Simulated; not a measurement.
Coulomb parameter of the 5f shell of the protactinium ion Pa2+ in the model configuration [Rn] 5f1 6d2, as a second difference U = [E(n + 0.25) + E(n - 0.25) - 2 E(n)] / (0.25)^2 with all orbitals relaxed. "Bare": the charge of the atom changes with n. "Screened": the 6d shell takes up the change at fixed total charge, which measures U(5f,5f) + U(6d,6d) - 2 U(5f,6d). Calculated with a radial shooting solver on a logarithmic mesh with Libxc functionals: scalar-relativistic Kohn-Sham, LDA (Slater exchange, Perdew-Wang correlation), spin-unpolarised, spherical densities, point nucleus. Estimate both.

Answer. U(bare) = 12.208 eV, U(screened by 6d) = 2.132 eV, against the Slater integral F0(5f,5f) = 17.101 eV with frozen orbitals.

Run times: 5 timed runs behind this needed 0.24 to 0.27 s of wall time each (median 0.25 s), on one thread (processor not recorded).
